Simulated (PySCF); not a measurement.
This PySCF input asks for the NMR shieldings of `CC(=S)[C@@H]([SiH3])[SiH2][SiH3]`, C3H12SSi3; the geometry comes from GFN2-xTB.

```python
import basis_set_exchange as bse
import numpy as np
from pyscf import gto, dft
from pyscf.prop import nmr

atoms = """
C    -2.135145    1.791305    0.194294
C    -1.645766    0.484034   -0.330753
S    -2.414296   -0.264285   -1.569391
C    -0.469995   -0.123814    0.274926
Si   -0.636694   -2.030168    0.239170
Si    1.061497    0.472658   -0.746728
Si    3.014851   -0.238198    0.260701
H    -2.914381    2.198958   -0.444826
H    -1.313967    2.504530    0.269401
H    -2.542893    1.651417    1.197280
H    -0.324921    0.252341    1.292570
H     0.338351   -2.519146    1.223064
H    -0.313436   -2.574638   -1.073443
H    -1.986110   -2.385297    0.665745
H     0.951976    1.943108   -0.805642
H     0.853697    0.017112   -2.123365
H     3.059213   -1.682207    0.495245
H     3.244685    0.411331    1.555475
H     4.163530    0.100210   -0.581186
"""
names = dict.fromkeys(["C", "S", "Si", "H"], "pcSseg-1")
basis = {el: gto.basis.parse(bse.get_basis(n, elements=[el], fmt="nwchem")) for el, n in names.items()}
mol = gto.M(atom=atoms, basis=basis, charge=0, verbose=0)
mf = dft.RKS(mol, xc="PBE0")
mf.grids.level = 2
mf.grids.alignment = dft.numint.BLKSIZE   # the property module wants whole blocks of grid points
mf.conv_tol = 1e-9
mf.kernel()

calc = nmr.RKS(mf)   # GIAO
C = mf.mo_coeff
Co = C[:, mf.mo_occ > 0]
resp = mf.gen_response(singlet=True, hermi=2)
def vind(x):   # induced exchange potential for any number of trial vectors
    d = np.einsum("pi,xij,qj->xpq", C, 2 * x.reshape(-1, C.shape[1], Co.shape[1]), Co, optimize=True)
    return np.einsum("xpq,pi,qj->xij", resp(d - d.transpose(0, 2, 1)), C, Co, optimize=True).ravel()
mo1, _ = nmr.rhf.solve_mo1(calc, with_cphf=vind)
sigma = calc.kernel(mo1)
for i, s in enumerate(sigma):   # ppm
    w = np.linalg.eigvalsh((s + s.T) / 2)
    print("%2d %-2s iso %8.1f  s11 %8.1f  s22 %8.1f  s33 %8.1f" % (i, mol.atom_pure_symbol(i), w.mean(), *w))
```

Problem. What does it print?

Solution. 
```
 0 C  iso    143.3  s11    116.3  s22    130.4  s33    183.2
 1 C  iso    -92.2  s11   -259.6  s22   -161.1  s33    144.1
 2 S  iso   -325.2  s11  -1226.7  s22   -338.7  s33    589.9
 3 C  iso    143.3  s11    103.2  s22    141.7  s33    185.1
 4 Si iso    417.6  s11    373.0  s22    415.0  s33    464.7
 5 Si iso    388.4  s11    313.8  s22    383.6  s33    467.8
 6 Si iso    466.5  s11    456.7  s22    465.3  s33    477.7
 7 H  iso     28.5  s11     24.5  s22     28.4  s33     32.7
 8 H  iso     28.4  s11     24.6  s22     29.1  s33     31.4
 9 H  iso     28.9  s11     25.8  s22     27.8  s33     33.1
10 H  iso     28.7  s11     26.1  s22     29.0  s33     31.1
11 H  iso     27.6  s11     23.8  s22     26.6  s33     32.6
12 H  iso     27.4  s11     25.0  s22     25.6  s33     31.5
13 H  iso     27.8  s11     24.2  s22     25.9  s33     33.3
14 H  iso     27.2  s11     23.4  s22     26.7  s33     31.5
15 H  iso     27.7  s11     24.3  s22     26.9  s33     31.8
16 H  iso     28.1  s11     24.2  s22     27.2  s33     32.9
17 H  iso     28.2  s11     24.8  s22     26.2  s33     33.6
18 H  iso     28.3  s11     24.9  s22     25.4  s33     34.5
```

These numbers come from an equivalent density-fitted implementation of the same equations, which agrees with the script to about 0.01 ppm for H and up to a few tenths of a ppm for heavy atoms, so last digits may differ.

Problem. Turn these shieldings into chemical shifts. δ = σ(ref) − σ, references computed at the same level: $^{13}$C (σref 186.93), $^{29}$Si (σref 349.16), $^{1}$H (σref 31.72) vs TMS; $^{33}$S (σref 503.73) vs CS2.

Solution. Averaging equivalent atoms: C 1: 279.1; C 0: 43.6; C 3: 43.6; S 2: 829; Si 5: -39.3; Si 4: -68.4; Si 6: -117.4; H 14: 4.53; H 11/12/13: 4.12; H 15: 4.04; H 16/17/18: 3.53; H 7/8/9: 3.12; H 10: 2.97 ppm. 

Size and cost of the density-fitted run: 207 basis functions, 79 s wall time on 1 thread of an Arm Neoverse N1, shared host; peak memory 0.93 GiB.
